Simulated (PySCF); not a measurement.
In(Cl)2(OH)(OH2) (Cl2H3InO2), SMILES O.[OH][In]([Cl])[Cl] (of its parts, which are bonded in the computed structure), neutral, multiplicity 1.

The structure is a stationary point at PBE0-D3(BJ)/def2-SVP. The def2 effective core potentials stand for the cores of In; spin–orbit coupling is left out. One conformer was computed; it need not be the lowest.

Level of theory: C-PCM-PBE0/def2-SVP in PySCF.

The values are the electrostatic part of the solvation free energy, E(continuum) − E(gas) at the gas-phase geometry, in a cavity of scaled van der Waals radii (PySCF's table); cavitation and dispersion terms are not included. A continuum can't describe solvent molecules that bind to the metal. In vacuum the orbital gap is 6.82 eV. The dipole moment in vacuum is 3.15 D.

Q: Estimate the values in water (ε = 78.36), cyclohexanone (ε = 15.62), ethylethanoate (ε = 5.99). (Estimate from the structure and the level; the computed values follow.)

A: 
```
solvent             ε  ΔG(elec) (kcal/mol)  dipole (D)  gap (eV)
--------------  -----  -------------------  ----------  --------
water           78.36                -12.1        3.87      6.78
cyclohexanone   15.62                -11.4        3.82      6.79
ethylethanoate   5.99                -10.1        3.74      6.80
```
